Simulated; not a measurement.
Values are calculated unless marked as measured or tabulated.
Correlation energies from several functionals, in hartree. Species: Be [He] 2s2; Mc [Rn] 5f14 6d10 7s2 7p3; Zr4+ [Kr]; Pb2+ [Hg]; Cu+ [Ar] 3d10. Level of theory: non-relativistic Kohn-Sham, PBE, spin-polarised, spherical densities, point nucleus (a radial shooting solver on a logarithmic mesh with Libxc functionals). Every spin shell is full or empty, so the densities are truly spherical. Functionals are evaluated on that one density, not self-consistently.

functional,Be,Mc,Zr4+,Pb2+,Cu+
PW92,-0.22437,-12.518,-3.4742,-8.4609,-2.5138
VWN5,-0.22511,-12.566,-3.4898,-8.4953,-2.5258
PZ,-0.22410,-12.535,-3.4725,-8.4685,-2.5092
Wigner,-0.18369,-6.1785,-1.9385,-4.3463,-1.4921
P86,-0.093238,-8.5161,-2.1141,-5.5935,-1.5020
AM05,-0.19651,-11.885,-3.2179,-7.9778,-2.3143
OP (B88),-0.099795,-6.3060,-1.7764,-4.3140,-1.3063
TPSS,-0.086894,-7.6107,-1.8585,-4.9785,-1.3293
revTPSS,-0.092460,-7.6634,-1.8825,-5.0190,-1.3502
r2SCAN,-0.083600,-7.6711,-1.8595,-5.0262,-1.3474
Tao-Mo,-0.064375,-7.4853,-1.7780,-4.8715,-1.2637

Run times: 5 timed runs behind this needed 0.15 to 0.56 s of wall time each (median 0.28 s), on one thread (processor not recorded).
